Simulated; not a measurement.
Task: These are the eigenvalues of the occupied orbitals of an atom or ion with whole-number occupations (hartree). All-electron calculation, scalar-relativistic Kohn-Sham, r2SCAN, spin-polarised, spherical densities, finite nucleus; meta-GGA in the generalised Kohn-Sham scheme; Fermi nuclear charge, rms radius of each element as measured or else 0.836 A^(1/3) + 0.57 fm. Program: a radial shooting solver on a logarithmic mesh with Libxc functionals.

| orbital | eigenvalue |
|---|---|
| 1s up | -5244.777 |
| 1s down | -5244.776 |
| 2s up | -1015.114 |
| 2s down | -1015.114 |
| 2p up | -815.9114 |
| 2p down | -815.9111 |
| 3s up | -263.7219 |
| 3s down | -263.7068 |
| 3p up | -209.3131 |
| 3p down | -209.2969 |
| 3d up | -167.9357 |
| 3d down | -167.9232 |
| 4s up | -70.80374 |
| 4s down | -70.79661 |
| 4p up | -53.04577 |
| 4p down | -53.04144 |
| 4d up | -37.19945 |
| 4d down | -37.19380 |
| 4f up | -21.20168 |
| 4f down | -21.18921 |
| 5s up | -16.47455 |
| 5s down | -16.43481 |
| 5p up | -10.82458 |
| 5p down | -10.76993 |
| 5d up | -5.39545 |
| 5d down | -5.33105 |
| 6s up | -2.51993 |
| 6s down | -2.47263 |
| 6p up | -1.21148 |
| 6p down | -1.17992 |
| 5f up | -0.46154 |
| 5f down | -0.40203 |
| 7s up | -0.36872 |

Which element is it, and in what charge state? The configuration may be excited. Open shells, if any, are filled with parallel spins first.

Result: Z = 100, fermium, charge +1: Fm+ in [Rn] 5f12 7s1. The list shows which subshells hold electrons but not how many an open one holds; the 1s level, -5244.8 hartree, gives Z - s = 102.4 by -(Z - s)^2/2, which with screening and relativity narrows Z to a few neighbours, and the depths of the outer levels then fix element, charge and occupations together.

Cost: the calculation behind this took 0.33 s of wall time on one thread (processor not recorded).
